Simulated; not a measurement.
`[AlH2][SiH2][GeH3]` + `CC(=N)Cl` → `C[C](=N)[GeH3]` + `[AlH2][SiH2]Cl`  (formal exchange of groups at a Ge–Si bond)

Computed with an electronic-structure code on PBE0-D4/def2-TZVP structures; ΔE is electronic, products minus reactants. CCSD(T)/CBS is the MP2 limit (def2-TZVPP, def2-QZVPP) plus CCSD(T) − MP2 in def2-TZVPP, frozen cores. Functionals use def2-TZVPP. B3LYP here is the variant with VWN-RPA as its local correlation; programs differ in this. For Ge outer-core shells are correlated without core-valence functions, which leaves a few kJ/mol of doubt a bond. Scalar relativity is left out up to krypton. Each species was taken in one conformer, which may not be the lowest.

CCSD(T)/CBS gives -68.6 kJ/mol.

Question: Another level gave -60.5 kJ/mol. Which?
A. MP2/def2-TZVPP
B. PBE-D4/def2-TZVPP
C. PBE0/def2-TZVPP
D. B3LYP-D4/def2-TZVPP

Answer: D. B3LYP-D4 -60.5, MP2/def2-TZVPP -68.7, PBE0 -51.2, PBE-D4 -44.1 kJ/mol.

Largest T1 diagnostic among the species: 0.012.

From PBE to PBE0 (25 % exact exchange), in def2-TZVPP and without D4, ΔE moves by −7.5 kJ/mol. In def2-TZVPP, CCSD(T) changes the Hartree–Fock value by +17.0 kJ/mol (the triples alone add +3.9 kJ/mol) and MP2 changes it by +13.2 kJ/mol.

CCSD(T)/CBS has its own doubt, a few kJ/mol and more with outer-core shells, so smaller differences from it don't rank the levels.

Wall times of runs on species here (7 to 11 atoms): PBE-D4/def2-TZVPP single point (4 runs), 2.2 to 3.3 s each on 2 to 4 threads; PBE0-D4/def2-TZVP vibrational analysis (3 runs), 69 s to 2.7 min each on 2 threads. They ran on Arm Neoverse V1 or Arm Neoverse V2. The hosts were shared, and the program was a development build.
